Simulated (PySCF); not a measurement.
Species: C8H16N2.
Atom-mapped SMILES: `[CH3:1][N:2]1[CH2:3][CH2:4][C:5]([C:6]([CH3:7])([CH3:8])[CH3:9])=[N:10]1` (hydrogens: H11, H12, H13 on C1; H14, H15 on C3; H16, H17 on C4; H18, H19, H20 on C7; H21, H22, H23 on C8; H24, H25, H26 on C9)

Cartesian coordinates in Å at the GFN2-xTB level; atoms count from 1:
```xyz
26
C8H16N2 angstrom
C      3.2746    0.8301   -0.5086
N      2.1465    0.4763    0.3078
C      2.1055   -0.8699    0.8902
C      0.6049   -1.1193    1.0764
C      0.0302   -0.0049    0.2149
C     -1.4270    0.1521   -0.1021
C     -2.2480    0.1247    1.1929
C     -1.6526    1.4815   -0.8244
C     -1.8693   -1.0043   -1.0105
N      0.9256    0.8049   -0.1880
H      3.4432    0.1158   -1.3276
H      4.1690    0.8694    0.1139
H      3.0851    1.8136   -0.9318
H      2.5558   -1.5991    0.1998
H      2.6675   -0.8816    1.8258
H      0.2880   -2.1098    0.7515
H      0.3043   -0.9820    2.1173
H     -3.2989    0.2934    0.9684
H     -2.1564   -0.8366    1.6933
H     -1.9120    0.9053    1.8718
H     -1.3318    2.3080   -0.1968
H     -1.0732    1.5118   -1.7422
H     -2.7060    1.6062   -1.0643
H     -1.2889   -1.0045   -1.9305
H     -2.9212   -0.8953   -1.2649
H     -1.7357   -1.9633   -0.5147
```

Computed at PBE0/pcSseg-1 (PySCF, non-relativistic), with Q(14N) = 0.02044 b: N2, 14N (I = 1): χzz = -6.703 MHz, η = 0.280; N10, 14N (I = 1): χzz = -5.654 MHz, η = 0.155.

Problem. Where would the pure quadrupole (NQR) lines of 14N at N2 fall for the rigid, isolated species?

Solution. From ν± = (3/4)|χ|(1 ± η/3) and ν0 = |χ|η/2: ν+ 5.496 MHz, ν− 4.558 MHz, ν0 0.938 MHz (nitrogen bonded to 2 C and N).

Problem. Where would the pure quadrupole (NQR) lines of 14N at N10 fall for the rigid, isolated species?

Solution. From ν± = (3/4)|χ|(1 ± η/3) and ν0 = |χ|η/2: ν+ 4.460 MHz, ν− 4.022 MHz, ν0 0.439 MHz (C=N nitrogen).

In a crystal, neighbours and librations shift these lines. GFN2-xTB bond lengths can be off by several hundredths of an ångström, more for odd bonds, and the gradients follow them. With so small a basis the couplings can be 20 % off.

One conformer stands for the species.

Time and hardware: the PBE0/pcSseg-1 NMR shielding run behind this (26 atoms in its input) took 2.8 min on one thread (processor not recorded).
